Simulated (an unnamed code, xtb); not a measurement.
System: AlI₂, net charge 0, doublet state. SMILES: [I][Al][I]

Atoms: Al1, I2, I3. Bonds: Al1-I2, Al1-I3.

Optimised bond lengths (Å) and angles (degrees) at several levels: GFN-FF with xtb; GFN2-xTB with xtb; B3LYP-D3(BJ)/def2-TZVP with the unnamed code.

```tsv
coordinate	GFN-FF	GFN2-xTB	B3LYP-D3(BJ)/def2-TZVP
Al1-I2	?	2.590	2.513
I2-Al1-I3	?	179.2	119.8
```

Q: Fill in the missing entries.

A: 
- Al1-I2, GFN-FF: 2.520
- I2-Al1-I3, GFN-FF: 172.6
